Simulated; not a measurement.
W(C(OH)H)(CO)5 (C₆H₂O₆W), relaxed as a singlet with RKS PBE0-D4/def2-SVP, starting from the GFN2-xTB geometry. Force threshold 0.03 eV/Å.

In the def2 sets W takes a core potential; there is no spin–orbit coupling.

Start:

```tsv
atom	x (Å)	y (Å)	z (Å)
W1	0.1958	-0.2913	0.2411
C2	-0.3644	1.1716	-1.1491
O3	-1.5714	1.6561	-1.1570
H4	0.2757	1.6210	-1.9376
H5	-1.7696	2.3339	-1.8314
C6	0.7346	-1.6968	1.5748
O7	1.0482	-2.4951	2.3265
C8	-1.5006	-1.2873	-0.1446
O9	-2.4833	-1.8270	-0.3425
C10	1.8762	0.7289	0.6290
O11	2.8417	1.2968	0.8395
C12	-0.8133	0.6888	1.6693
O13	-1.4188	1.2216	2.4728
C14	1.1836	-1.2783	-1.1950
O15	1.7656	-1.8430	-1.9959
```

```
step  energy (eV)  largest force component (eV/Å)  SCF passes
   1  -20329.1683                           0.844          20
   2  -20329.4426                           0.438          28
   3  -20329.4683                           0.206          23
   4  -20329.4728                           0.215          24
   5  -20329.4738                           0.180          24
   6  -20329.4738                           0.211          24
   7  -20329.4761                           0.041          26
   8  -20329.4762                           0.019          24
```

Force components are those of the run's own axes.

End:

Cartesian coordinates in Å:
```
W 0.1747 -0.3008 0.2596
C -0.4019 1.1672 -1.1323
O -1.5829 1.7386 -1.2283
H 0.2885 1.5671 -1.9071
H -1.6211 2.3873 -1.9473
C 0.7836 -1.7613 1.6227
O 1.1113 -2.5615 2.3721
C -1.5695 -1.3495 -0.1249
O -2.5414 -1.9117 -0.3413
C 1.8944 0.7817 0.6365
O 2.8467 1.3857 0.8350
C -0.8600 0.7013 1.7466
O -1.4425 1.2586 2.5578
C 1.1801 -1.2831 -1.2530
O 1.7400 -1.8195 -2.0960
```

By distances, no bond broke or formed. The bond that changes most is W1–C6, from 2.01 to 2.09 Å (atoms count from 1).

No frequencies were taken in this run, so the end may be a saddle point.

Hardware: 4 threads of Arm Neoverse V2 on a shared host. Wall time 44 s.
